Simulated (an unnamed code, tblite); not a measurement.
Species of one formula, Si$_{8}$Ge$_{8}$H$_{26}$ (singlet), each relaxed with r2SCAN-D4/def2-SVP in the unnamed code.

The xTB rows come from tblite. Correlated methods freeze 112 core orbitals; core or outer-core shells of Ge are correlated, in sets that lack core-valence functions. Single mean-field runs in def2-SVP, def2-TZVP are fitted with def2-universal-jkfit.

Other spin states weren't relaxed.

A: Si8Ge8H26, an alloyed nanocrystal cut from the lattice of silicon (8 Ge, core)

```tsv
atom	x (Å)	y (Å)	z (Å)
Ge1	0.872	1.210	-1.745
Ge2	-2.171	0.517	0.713
Ge3	0.784	-2.119	0.402
Ge4	3.242	0.853	-2.144
Ge5	-0.398	0.096	-3.491
Ge6	3.156	-2.422	-0.030
Ge7	-0.485	-3.203	-1.364
Ge8	0.221	0.245	0.388
Si9	3.696	-1.493	-2.163
Si10	0.111	-2.239	-3.468
Si11	-1.407	3.879	2.375
Si12	-1.492	0.616	4.479
Si13	-2.673	2.849	0.687
Si14	2.415	-2.538	-3.835
Si15	-2.757	-0.450	2.813
Si16	-1.961	2.920	4.449
H17	5.151	-1.717	-2.451
H18	-0.647	-2.926	-4.566
H19	0.556	2.723	-1.746
H20	-2.896	-0.208	-0.440
H21	0.412	-2.731	1.771
H22	-1.670	5.354	2.411
H23	0.050	3.668	2.100
H24	-0.035	0.400	4.208
H25	-1.807	0.051	5.830
H26	3.638	1.478	-3.497
H27	4.066	1.547	-1.042
H28	-0.031	0.694	-4.864
H29	-1.908	0.320	-3.268
H30	-2.341	3.416	-0.659
H31	-4.130	3.074	0.947
H32	2.783	-1.966	-5.171
H33	2.727	-4.003	-3.855
H34	3.497	-3.926	-0.007
H35	3.978	-1.732	1.077
H36	-0.173	-4.713	-1.378
H37	-1.996	-3.037	-1.104
H38	0.972	0.963	1.532
H39	-2.477	-1.921	2.781
H40	-4.216	-0.253	3.091
H41	-1.226	3.614	5.554
H42	-3.430	3.106	4.679
```

B: Si₈Ge₈H₂₆, an alloyed nanocrystal cut from the lattice of germanium (8 Si, random)

```xyz
42

Ge    3.408   -0.358    2.967
Ge    1.001    1.894    0.805
Ge   -1.300    0.227   -1.869
Ge   -4.350   -1.903   -0.614
Ge    2.042    1.649    2.988
Ge    5.074   -0.157    1.211
Ge    1.992   -2.272    2.481
Ge   -2.652   -1.736   -2.336
Si    3.986    0.103   -0.903
Si    0.966   -1.966    0.345
Si   -4.271    1.959   -0.150
Si    2.692    2.066   -0.874
Si   -2.676    2.178   -1.863
Si    2.628   -1.776   -1.310
Si   -0.344   -0.017    0.306
Si   -5.640    0.103   -0.607
H     4.099   -0.546    4.336
H     5.023    0.208   -1.983
H     0.118    3.162    0.782
H    -0.164    0.363   -2.904
H     0.092   -3.147    0.033
H    -5.101    3.202   -0.049
H    -3.576    1.754    1.161
H    -3.665   -2.092    0.752
H    -5.251   -3.128   -0.861
H     2.912    2.883    3.297
H     0.958    1.544    4.078
H     3.571    3.244   -0.584
H     2.055    2.278   -2.214
H    -1.831    3.397   -1.651
H    -3.388    2.323   -3.174
H     5.983    1.057    1.489
H     5.961   -1.418    1.194
H     2.838   -3.561    2.486
H     0.909   -2.411    3.569
H     3.476   -3.012   -1.305
H     1.990   -1.656   -2.660
H    -1.458   -0.135    1.306
H    -1.771   -2.999   -2.379
H    -3.339   -1.588   -3.708
H    -6.760    0.008    0.382
H    -6.236    0.277   -1.971
```

Problem. Estimate their order by electronic energy at PBE0-D4/def2-TZVP, counted from the lowest.

Solution. A (0.0) < B (2.5), in kcal/mol.

Problem. Do the other levels pick the same lowest one?

Solution. All that were run do. Energies above each level's lowest (kcal/mol):

| level | A | B |
| --- | --- | --- |
| GFN1-xTB | 0.0 | 7.5 |
| GFN2-xTB | 0.0 | 7.5 |
| HF/def2-SVP | 0.0 | 2.8 |
| PBE-D4/def2-SVP | 0.0 | 1.4 |
| PBE-D4/def2-TZVP | 0.0 | 2.3 |
| r2SCAN-D4/def2-TZVP | 0.0 | 2.5 |
| PBE0-D4/def2-SVP | 0.0 | 1.2 |
| PBE0-D4/def2-TZVP | 0.0 | 2.5 |
| BHLYP-D4/def2-TZVP | 0.0 | 4.0 |
| MP2/def2-SVP | 0.0 | 3.2 |
Point groups (tolerance 0.1 Å): A Cs, B not assigned.

Timing (inputs of 42 atoms; wall time, on AMD EPYC 7R13 plus one NVIDIA H100 GPU), for example: PBE-D4/def2-SVP single point in the unnamed code (2 runs), 3.7 to 4 s each on one NVIDIA H100 GPU, with 4 threads; r2SCAN-D4/def2-TZVP single point in the unnamed code (2 runs), 6.5 to 7 s each on one NVIDIA H100 GPU, with 4 threads; PBE-D4/def2-TZVP single point in the unnamed code (2 runs), 7.5 s each on one NVIDIA H100 GPU, with 4 threads; MP2/def2-SVP single point in the unnamed code (2 runs), 7.5 to 12 s each on one NVIDIA H100 GPU, with 4 threads; PBE0-D4/def2-TZVP single point in the unnamed code (2 runs), 11 to 12 s each on one NVIDIA H100 GPU, with 4 threads. Each time covers all that its run computed. The hosts and some GPUs were shared, and the unnamed code was a development build.
